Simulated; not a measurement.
Born–Oppenheimer molecular dynamics of BH7O4 (12 atoms, charge 0, multiplicity 1). It starts at the highest image of a converged band. Of that band: Neighbouring images differ by up to 1.3 eV, so the band resolves the path poorly. A vibrational analysis at the climbing image gives one clearly imaginary mode, 1272i cm⁻¹: a first-order saddle point.

Computed with an electronic-structure code, RKS BLYP-D4/def2-SVP.

```json
{
  "ensemble": "NVE (velocity Verlet)",
  "time step": "0.5 fs",
  "steps asked": "200",
  "starting velocities drawn for": "100 K",
  "seed": "8395"
}
```

First frame:

```xyz
12
Properties=species:S:1:pos:R:3
B -0.591 0.209 -0.503
H 0.758 -0.042 -0.920
O -1.400 -0.871 -0.917
O -0.951 1.484 -0.987
H 0.702 -0.464 1.210
O -0.423 0.129 1.035
H 1.395 -0.515 -0.172
O 1.745 -0.885 0.894
H -1.934 -0.610 -1.689
H -0.529 2.195 -0.473
H -1.175 -0.416 1.348
H 2.402 -0.213 1.173
```

Task: What does the run give?

Result: The run went to its last step.

| Quantity | Value |
| --- | --- |
| steps done | 200 |
| time covered | 100 fs |
| mean temperature over the second half | 354 K |
| spread of the potential energy over the second half | 4.2 meV per atom |
| mean potential energy of the second half above the start | -27.4 meV per atom |

The conserved energy stayed within 0.2 meV per atom of its start (net change 0.054 meV per atom), so the integration is sound. The system heated up, since it started high on the potential surface and ran downhill. A run of 0.1 ps of so small a system gives no equilibrium averages. The orbitals stay closed-shell, which can raise the energy where a bond breaks towards radicals; this wasn't checked here.

Task: What happens to the structure?

Result: The step under study would form B1–O6, H5–O8, H2–H7 and break B1–H2, H5–O6, H7–O8. These pairs go: B1–O6 1.55 → 2.79 Å, H5–O8 1.17 → 1.93 Å, H2–H7 1.09 → 3.07 Å, B1–H2 1.43 → 1.16 Å, H5–O6 1.28 → 1.04 Å, H7–O8 1.18 → 0.99 Å. In the last frame they stand as before the step (other bonds may differ from the relaxed reactants and products). It ends as BH3O2 + H2O + H2O. Pairs count as bonded within 1.25 times the sum of covalent radii (0.12 Å more for H–H). Another seed would give other details.

Task: How do temperature and energy run in time?

Result: 
```tsv
time (fs)	T (K)	potential energy less start (eV)	conserved less start (meV/atom)
0.0	100	0.000	0.00
8.0	126	-0.033	0.07
16.0	238	-0.178	0.03
24.0	295	-0.253	0.00
32.0	302	-0.260	0.07
40.0	359	-0.336	-0.05
48.0	375	-0.355	0.03
56.0	376	-0.356	0.02
64.0	365	-0.342	-0.01
72.0	316	-0.279	0.07
80.0	369	-0.347	0.02
88.0	357	-0.332	0.03
96.0	315	-0.277	0.11
```

Run time: 4.5 min on 2 threads of Arm Neoverse V2 (shared host), peak memory 0.13 GiB.
